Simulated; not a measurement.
Spin states of [W(O)Cl3]+ ([O]=[W+]([Cl])([Cl])[Cl]). Each multiplicity (1, 3) was relaxed separately from this start (or a copy with other small noise):

```xyz
5

W      0.0719    -0.0673    -0.0249
O      1.4782    -0.6543    -0.7266
Cl     0.5358     0.8930     1.8211
Cl    -0.7599     1.4071    -1.3715
Cl    -1.3259    -1.5785     0.3019
```

Charge 1. Energies are electronic, without zero-point terms. Only these multiplicities were tried. The multiplicity alone is fixed; the spatial state is the one that the search reached.

Problem. Which multiplicity is lowest with PBE/def2-TZVP with def2 ECPs (unrestricted), and by how much?

Solution. Singlet < triplet. The singlet lies lowest; the triplet follows 67.4 kcal/mol above it.

```
state    ΔE (kcal/mol)  <S²>  point group                                                                                                   bonding  Hessian
-------  -------------  ----  -----------  --------------------------------------------------------------------------------------------------------  -------
singlet            0.0  0.00          C3v                                                                                   same bonds, tetrahedral  minimum
triplet           67.4  2.01           Cs  same bonds, four-coordinate with largest angles of 124° and 124°, with a short Cl···Cl contact of 2.66 Å  minimum
```

- singlet: distances W1–O2 1.686 Å, W1–Cl3 2.201 Å, W1–Cl4 2.201 Å, W1–Cl5 2.201 Å; angles at W1 107, 107, 107, 112, 112, 112°.
- triplet: distances W1–O2 1.681 Å, W1–Cl3 2.209 Å, W1–Cl4 2.346 Å, W1–Cl5 2.346 Å; angles at W1 69, 110, 110, 113, 124, 124°.

Spin–orbit coupling is left out, which matters for heavy atoms.
